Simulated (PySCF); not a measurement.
A PySCF script (with the pyscf-properties extension) for the NMR shieldings of SMILES CC(C)(C)P1PPP1, C4H12P4, on a GFN2-xTB geometry:

```python
import basis_set_exchange as bse
import numpy as np
from pyscf import gto, dft
from pyscf.prop import nmr

atoms = """
C    -1.853004    0.371061    0.922012
C    -0.654857    0.426611   -0.025415
C    -0.608565    1.765306   -0.761647
C    -0.736493   -0.715455   -1.031122
P     0.869027    0.436493    1.110557
P     1.106130   -1.599300    1.973170
P     3.185678   -1.460810    1.245410
P     2.678533    0.167850   -0.154482
H    -2.783392    0.455749    0.362157
H    -1.862385   -0.571551    1.469519
H    -1.808193    1.184829    1.644227
H    -0.553284    2.590385   -0.053151
H     0.265726    1.813170   -1.410926
H    -1.501090    1.892832   -1.372633
H    -1.648350   -0.610170   -1.617936
H     0.106162   -0.699228   -1.721696
H    -0.772822   -1.683591   -0.532412
H     0.771653   -2.374843    0.853938
H     3.600002   -0.599083    2.266681
H     2.194377   -0.779574   -1.067808
"""
names = dict.fromkeys(["C", "P", "H"], "pcSseg-1")
basis = {el: gto.basis.parse(bse.get_basis(n, elements=[el], fmt="nwchem")) for el, n in names.items()}
mol = gto.M(atom=atoms, basis=basis, charge=0, verbose=0)
mf = dft.RKS(mol, xc="PBE0")
mf.grids.level = 2
mf.grids.alignment = dft.numint.BLKSIZE   # the property module wants whole blocks of grid points
mf.conv_tol = 1e-9
mf.kernel()

calc = nmr.RKS(mf)   # GIAO
C = mf.mo_coeff
Co = C[:, mf.mo_occ > 0]
resp = mf.gen_response(singlet=True, hermi=2)
def vind(x):   # induced exchange potential for any number of trial vectors
    d = np.einsum("pi,xij,qj->xpq", C, 2 * x.reshape(-1, C.shape[1], Co.shape[1]), Co, optimize=True)
    return np.einsum("xpq,pi,qj->xij", resp(d - d.transpose(0, 2, 1)), C, Co, optimize=True).ravel()
mo1, _ = nmr.rhf.solve_mo1(calc, with_cphf=vind)
sigma = calc.kernel(mo1)
for i, s in enumerate(sigma):   # ppm
    print("%2d %-2s %9.2f" % (i, mol.atom_pure_symbol(i), np.trace(s) / 3))
```

**Question.** What are the results?

**Answer.** 
```
 0 C     161.53
 1 C     148.59
 2 C     161.55
 3 C     158.74
 4 P     357.21
 5 P     398.15
 6 P     517.19
 7 P     398.51
 8 H      30.77
 9 H      30.74
10 H      30.96
11 H      30.96
12 H      30.74
13 H      30.77
14 H      30.53
15 H      29.91
16 H      29.91
17 H      26.87
18 H      27.44
19 H      26.87
```

These numbers come from an equivalent density-fitted implementation of the same equations, which agrees with the script to about 0.01 ppm for H and up to a few tenths of a ppm for heavy atoms, so last digits may differ.

Size and cost of the density-fitted run: 224 basis functions, 39 s wall time on 1 thread of an Arm Neoverse V2, shared host; peak memory 1 GiB.
